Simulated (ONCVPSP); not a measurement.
# Building the ONCV potential for Au (Z = 79) (PBE, scalar-relativistic).

Au, optimised norm-conserving Vanderbilt (ONCV), made with ONCVPSP 4.0.1 (PBE, scalar-relativistic). Core [Kr] 4d10, reference 4f14 5s2 5p6 5d10 6s1. Waves: 5s+6s: rc 0.45 bohr, ncon 4, nbas 7, qcut 33.8 1/bohr, 2 projectors; 5p: rc 1.40 bohr, ncon 5, nbas 8, qcut 8 1/bohr, 1 projector; 5d: rc 1.75 bohr, ncon 4, nbas 8, qcut 8 1/bohr, 2 projectors, debl 1.7 Ha; 4f: rc 0.90 bohr, ncon 4, nbas 9, qcut 15.7 1/bohr, 2 projectors, debl 3.9 Ha. Local part: polynomial inside 0.35 bohr (lpopt 4, dvloc0 -1 Ha). Core correction: none.

(1) Does the generator finish with these settings?

Results:

(1) No. ONCVPSP 4.0.1 stopped with "ERROR pspot: first pseudo wave function has node, program will stop": the optimised pseudo-wave of the first projector has a node, so the radial equation cannot be inverted for a potential. The 5s radius of 0.45 bohr lies inside the outermost node of the all-electron wave at 0.48 bohr. It happened in the s channel.

The ONCVPSP run behind this lasted 0.25 s of wall time on one thread (processor not recorded).
